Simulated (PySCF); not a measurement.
Changes within a family of molecules, several properties at once.

PySCF, CAM-B3LYP/def2-SVPD, density fitting, gas phase; each molecule at its own PBE0-D3(BJ)/def2-SVP geometry, one conformer. Singlet excitations by full TDDFT with frozen cores, triplets by Tamm–Dancoff TDDFT and ionisation energies by ΔSCF, from the lowest of the holes tried. 

Torsions of the conformers computed, which needn't be the lowest (atom-mapped SMILES):
- `[O:1]=[C:2]([SiH:3]1[NH:4][SiH2:5][NH:6]1)[C:7]([F:8])([F:9])[F:10]`: O1–C2–Si3–N4 11°, O1–C2–C7–F8 -105°
- `[SiH3:1][N:2]([SiH3:3])[SiH:4]1[NH:5][SiH2:6][NH:7]1`: Si1–N2–Si4–N5 -70°
- `[O:1]=[C:2]([OH:3])[SiH:4]1[NH:5][SiH2:6][NH:7]1`: O1–C2–Si4–N5 136°, H–O3–C2–O1 0°
- `[CH3:1][C:2](=[O:3])[O:4][SiH:5]1[NH:6][SiH2:7][NH:8]1`: C1–C2–O4–Si5 178°, C2–O4–Si5–N6 164°
- `[SiH3:1][NH:2][SiH:3]1[NH:4][SiH2:5][NH:6]1`: Si1–N2–Si3–N4 -63°
- `[CH2:1]=[C:2]([CH3:3])[SiH:4]1[NH:5][SiH2:6][NH:7]1`: C1–C2–Si4–N5 -131°
- `[CH3:1][N:2]([CH3:3])[SiH:4]1[NH:5][SiH2:6][NH:7]1`: C1–N2–Si4–N5 -46°
- `[CH3:1][O:2][C:3](=[O:4])[SiH:5]1[NH:6][SiH2:7][NH:8]1`: C1–O2–C3–O4 0°, O2–C3–Si5–N6 -56°
- `[CH3:1][CH:2]([CH3:3])[O:4][SiH:5]1[NH:6][SiH2:7][NH:8]1`: C1–C2–O4–Si5 138°, C2–O4–Si5–N6 -154°
- `[Cl:1][C:2]([Cl:3])([Cl:4])[SiH:5]1[NH:6][SiH2:7][NH:8]1`: Cl1–C2–Si5–N6 169°

Reference: `C#C[SiH]1N[SiH2]N1`, with HOMO energy -8.69 eV, LUMO energy 0.26 eV, lowest singlet excitation 5.68 eV, lowest triplet excitation 4.79 eV, mean polarisability 83.4 au, dipole moment 0.47 D and vertical ionisation energy 9.38 eV.

Changes against it:

```tsv
molecule	Δ HOMO energy (eV)	Δ LUMO energy (eV)	Δ lowest singlet excitation (eV)	Δ lowest triplet excitation (eV)	Δ mean polarisability (au)	Δ dipole moment (D)	Δ vertical ionisation energy (eV)
CC(=O)O[SiH]1N[SiH2]N1	-0.12	+0.53	+0.20	+0.61	+6.7	+1.32	+0.14
[SiH3]N[SiH]1N[SiH2]N1	+0.21	+0.66	+0.45	+1.06	+12.3	+0.35	-0.25
C=C(C)[SiH]1N[SiH2]N1	+0.13	+0.22	+0.06	-0.64	+15.9	+0.18	-0.18
CN(C)[SiH]1N[SiH2]N1	+0.98	+0.76	+0.33	+0.85	+12.5	+0.42	-1.09
COC(=O)[SiH]1N[SiH2]N1	+0.08	-0.29	-0.99	-0.72	+9.1	+1.62	-0.05
CC(C)O[SiH]1N[SiH2]N1	+0.12	+0.66	+0.48	+1.10	+19.1	+0.60	-0.13
ClC(Cl)(Cl)[SiH]1N[SiH2]N1	-0.39	0.00	+0.43	+0.83	+30.2	+1.34	+0.33
```

Rows whose labels were lost:

```json
{"row": "P", "Δ HOMO energy (eV)": "+0.04", "Δ LUMO energy (eV)": "+0.45", "Δ lowest singlet excitation (eV)": "+0.45", "Δ lowest triplet excitation (eV)": "+1.06", "Δ mean polarisability (au)": "+37.2", "Δ dipole moment (D)": "0.00", "Δ vertical ionisation energy (eV)": "-0.18"}
{"row": "Q", "Δ HOMO energy (eV)": "-0.06", "Δ LUMO energy (eV)": "-0.41", "Δ lowest singlet excitation (eV)": "-1.00", "Δ lowest triplet excitation (eV)": "-0.73", "Δ mean polarisability (au)": "-2.8", "Δ dipole moment (D)": "+1.43", "Δ vertical ionisation energy (eV)": "+0.14"}
{"row": "R", "Δ HOMO energy (eV)": "-0.13", "Δ LUMO energy (eV)": "-1.41", "Δ lowest singlet excitation (eV)": "-2.44", "Δ lowest triplet excitation (eV)": "-2.22", "Δ mean polarisability (au)": "+5.7", "Δ dipole moment (D)": "+2.09", "Δ vertical ionisation energy (eV)": "+0.18"}
```

**Question.** Which row belongs to which of `O=C([SiH]1N[SiH2]N1)C(F)(F)F`, `[SiH3]N([SiH3])[SiH]1N[SiH2]N1` and `O=C(O)[SiH]1N[SiH2]N1`?

**Answer.** P = `[SiH3]N([SiH3])[SiH]1N[SiH2]N1`, Q = `O=C(O)[SiH]1N[SiH2]N1` and R = `O=C([SiH]1N[SiH2]N1)C(F)(F)F`. P and Q are told apart most clearly by the mean polarisability (+37.2 against -2.8 au); P and R are told apart most clearly by the lowest triplet excitation (+1.06 against -2.22 eV); Q and R are told apart most clearly by the lowest triplet excitation (-0.73 against -2.22 eV); Q lies nearest to the labelled row of `COC(=O)[SiH]1N[SiH2]N1`.

**Question.** Which row has the smallest HOMO–LUMO gap and which the largest, and does the HOMO or the LUMO shift more there?

**Answer.** Smallest, counted from the reference: R, -1.28 eV (HOMO -0.13, LUMO -1.41), the larger shift being that of the LUMO. Largest: `CC(=O)O[SiH]1N[SiH2]N1`, +0.65 eV (HOMO -0.12, LUMO +0.53), the larger shift being that of the LUMO.

**Question.** Fit a straight line for the change of the lowest singlet excitation against that of the LUMO energy over the labelled rows, and test it on P, Q and R.

**Answer.** Over the 7 labelled rows the slope is 0.981 eV/eV, the intercept -0.22 eV, r = 0.75 and the standard error 0.38 eV. P: predicted +0.22, computed +0.45 eV; Q: predicted -0.62, computed -1.00 eV; R: predicted -1.60, computed -2.44 eV. The mean miss is 0.48 eV, against 1.3 eV for guessing the labelled rows' mean: the line carries over to these rows.

Cost: 11 timed runs behind this (TDDFT CAM-B3LYP/def2-SVPD; inputs of 12 to 20 atoms) needed 2 to 17 min of wall time each (median 6.6 min), on one thread of various Arm Neoverse and Intel Xeon processors. The hosts were shared, so the times are rough.
